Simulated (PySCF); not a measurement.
Run record: EPR job, `[C]#C[SiH2][C@H](F)[Se][SiH3]` [radical].

Computed with UKS B3LYP, def2-TZVP with a decontracted core on Se, pcH-1 on C F H Si, non-relativistic, mean-field spin-orbit, GIAO (PySCF 2.14.0). Geometry: GFN2-xTB. The input is one job of a driver script: a line of settings, then coordinates in Å.

Command:
```bash
OMP_NUM_THREADS=1 python probes_run.py task.json out
```

Input:
```
{"job": {"kind": "epr", "basis": "pcH-1"}, "charge": 0, "multiplicity": 2}
C     -3.510422     2.182341    -0.240700
C     -2.737682     1.276826    -0.052166
Si    -1.697988    -0.243746     0.129849
C     -0.077329     0.435727     0.948978
F      0.532407     1.394422     0.186556
Se     1.174070    -1.080181     1.175993
Si     2.375495    -0.725465    -0.753591
H     -1.335590    -0.835154    -1.161080
H     -2.245899    -1.223746     1.068940
H     -0.246558     0.868702     1.939084
H      3.189467     0.466711    -0.554594
H      3.160066    -1.948979    -0.863896
H      1.415574    -0.566971    -1.841102
```

Problem. What does the run print?

Solution. 
```
UKS, coarse grid
  cycle   1  E = -3197.91648564  |g| = 1.58e+00
  cycle   2  E = -3189.25165457  |g| = 2.39e+00
  cycle   3  E = -3187.73086169  |g| = 3.06e+00
  cycle   4  E = -3197.55795561  |g| = 8.75e-01
  cycle   5  E = -3197.91653656  |g| = 5.43e-01
  cycle   6  E = -3197.95880145  |g| = 5.46e-01
  cycle   7  E = -3198.09829223  |g| = 4.09e-01
  cycle   8  E = -3198.20016887  |g| = 1.64e-01
  cycle   9  E = -3198.20627791  |g| = 1.41e-01
  cycle  10  E = -3198.21765136  |g| = 8.12e-02
  cycle  11  E = -3198.22168065  |g| = 3.97e-02
  cycle  12  E = -3198.22309435  |g| = 5.70e-03
  cycle  13  E = -3198.22310830  |g| = 6.32e-03
  cycle  14  E = -3198.22313008  |g| = 3.26e-03
  cycle  15  E = -3198.22313807  |g| = 1.48e-03
  cycle  16  E = -3198.22314374  |g| = 7.52e-04
UKS, final grid
  cycle   1  E = -3198.22317121  |g| = 1.10e-03
  cycle   2  E = -3198.22316848  |g| = 2.53e-03
  cycle   3  E = -3198.22317278  |g| = 6.52e-04
  cycle   4  E = -3198.22317308  |g| = 2.85e-04
  cycle   5  E = -3198.22317393  |g| = 3.05e-04
  cycle   6  E = -3198.22317433  |g| = 1.82e-04
  cycle   7  E = -3198.22317450  |g| = 1.24e-04
  cycle   8  E = -3198.22317458  |g| = 5.33e-05
  cycle   9  E = -3198.22317460  |g| = 1.29e-05
  cycle  10  E = -3198.22317460  |g| = 1.16e-05
E = -3198.22317460 Eh   <S^2> = 0.7646 (exact 0.7500)
g shifts (ppm)      1          2          3
  rmc          -178       -178       -178
  gc              7         23         18
  oz_so          -8       6767      10635
  total        -180       6612      10475
hyperfine (MHz)  atom isotope    a_iso     a_fc   dipolar eigenvalues
    0   13C     767.23     767.00    -58.00    -53.72    111.71
    1   13C      84.01      84.26    -30.73    -25.32     56.05
    2  29Si       7.28       7.23     -9.65      4.13      5.52
    3   13C       8.26       7.97     -2.45     -2.09      4.54
    4   19F       0.14      -1.11     -5.13     -3.96      9.10
    5  77Se       0.45      -0.50    -30.90    -26.81     57.70
    6  29Si       1.57       1.60     -0.16     -0.00      0.16
    7    1H      -6.59      -6.58     -1.33     -0.48      1.81
    8    1H      -6.84      -6.83     -1.31     -0.47      1.78
    9    1H       1.62       1.58     -1.48      0.33      1.15
   10    1H       2.67       2.67     -0.29     -0.10      0.40
   11    1H      -0.30      -0.31     -0.29     -0.18      0.47
   12    1H       3.43       3.42     -0.46     -0.09      0.55
```

rmc, gc and oz_so are the mass-correction, gauge-correction and orbital-Zeeman/spin–orbit parts of the g shift along its three principal axes; a_iso is the isotropic hyperfine coupling and a_fc its Fermi-contact part. The program numbers atoms from 0.

Problem. How far is ⟨S²⟩ from the pure-spin value?

Solution. S = 0.5 gives S(S+1) = 0.75; the run has 0.7646, 0.0146 more.

Problem. Get g_iso from the total shifts.

Solution. Their mean is 5635 ppm; added to g_e = 2.002319 it gives 2.00795.

Main results: ⟨S²⟩ 0.765; g_iso 2.0080.

Isolated species at its GFN2-xTB geometry (one conformer only). Scalar relativity, which matters for contact couplings of copper and heavier atoms, is left out.

The run took 3.4 min (with the writing of density and orbital grids) on an AMD EPYC 7B13 with one thread, shared host with 96 logical CPUs at a one-minute load of 54, and the process peaked at 1.4 GiB of memory.
Labels such as C1 count atoms from 1, the log's own numbers from 0.
